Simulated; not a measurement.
Au28+, configuration [Kr] 4d9 4f6 (not the ground configuration).

All-electron calculation, Dirac Kohn-Sham, BLYP, spin-unpolarised, spherical densities, point nucleus; open shells are shared between the two j in proportion to 2j + 1. Program: a radial shooting solver on a logarithmic mesh with Libxc functionals.

Energy parts (Ry):
| part | energy |
|---|---|
| total | -37335.3117 |
| kinetic | 43019.5757 |
| electron-nucleus | -90457.6206 |
| Hartree | 10760.4553 |
| exchange-correlation | -657.7221 |

Orbitals (lengths in bohr, moments of r in powers of bohr):
| orbital | occ. | eigenvalue (Ry) | <r> | <r^4> | <1/r> | <r^2> |
|---|---|---|---|---|---|---|
| 1s1/2 | 2 | -5998.506 | 0.01686 | 4.243e-07 | 95.84 | 0.0003930 |
| 2s1/2 | 2 | -1114.915 | 0.07044 | 0.00006181 | 23.55 | 0.005934 |
| 2p1/2 | 2 | -1071.894 | 0.05797 | 0.00003675 | 23.49 | 0.004201 |
| 2p3/2 | 4 | -936.9093 | 0.06653 | 0.00005695 | 19.14 | 0.005389 |
| 3s1/2 | 2 | -315.7503 | 0.1828 | 0.002219 | 8.665 | 0.03834 |
| 3p1/2 | 2 | -296.5193 | 0.1731 | 0.001933 | 8.573 | 0.03495 |
| 3p3/2 | 4 | -266.5502 | 0.1886 | 0.002657 | 7.442 | 0.04125 |
| 3d3/2 | 4 | -234.7810 | 0.1642 | 0.001755 | 7.335 | 0.03160 |
| 3d5/2 | 6 | -228.3369 | 0.1689 | 0.001930 | 7.077 | 0.03331 |
| 4s1/2 | 2 | -117.8107 | 0.3916 | 0.04223 | 3.829 | 0.1728 |
| 4p1/2 | 2 | -109.5202 | 0.3910 | 0.04346 | 3.736 | 0.1735 |
| 4p3/2 | 4 | -101.4613 | 0.4189 | 0.05660 | 3.357 | 0.1987 |
| 4d3/2 | 3.6 | -87.91858 | 0.4154 | 0.05877 | 3.203 | 0.1979 |
| 4d5/2 | 5.4 | -86.30604 | 0.4236 | 0.06319 | 3.119 | 0.2055 |
| 4f5/2 | 2.57143 | -69.21292 | 0.4057 | 0.05944 | 2.888 | 0.1894 |
| 4f7/2 | 3.42857 | -68.80007 | 0.4093 | 0.06125 | 2.858 | 0.1926 |

The highest occupied level is 4f7/2 at -936.07 eV. Summed over all electrons, <r^2> = 5.137 bohr^2, which gives a Langevin (diamagnetic) susceptibility term of -4.07 x 10^-6 cm^3/mol. The density falls to 0.001 e/bohr^3 at r = 1.24 bohr.

Run time: the calculation behind this needed 0.16 s on one thread (processor not recorded).
